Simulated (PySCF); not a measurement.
The aim was a calculation of H2Si (SMILES [SiH2]), triplet, at a GFN2-xTB geometry with PySCF with HF/def2-SV(P).

The PySCF input:
```python
from pyscf import gto, scf

mol = gto.Mole()
mol.atom = '''
Si   -0.00314016    0.16135196    0.00936733
H    -2.37655442   -1.18130306    0.02331009
H     2.42051676   -1.07762432   -0.15445280
'''
mol.basis = 'def2-sv(p)'
mol.charge = 0
mol.spin = 2
mol.verbose = 3
mol.build()

mf = scf.UHF(mol)
mf.kernel()
```

Output, abridged:

```
converged SCF energy = -289.750288526079  <S^2> = 2.7458904  2S+1 = 3.4617281
```

Problem. Diagnose this run.

Solution. Coordinates in bohr were typed where the program reads ångström. The run ends without an error, but with the wrong result: -289.75029 Eh against -289.91247 Eh for the correct input (101.8 kcal/mol). Signs: nuclear repulsion 5.54 Eh in place of 10.48 Eh; <S^2> 2.75 in place of 2.01. Mend: convert the coordinates to ångström or declare the unit.
```diff
 mol.atom = '''
-Si   -0.00314016    0.16135196    0.00936733
-H    -2.37655442   -1.18130306    0.02331009
-H     2.42051676   -1.07762432   -0.15445280
+    Si   -0.001662    0.085384    0.004957
+    H    -1.257618   -0.625119    0.012335
+    H     1.280882   -0.570254   -0.081733
 '''
```
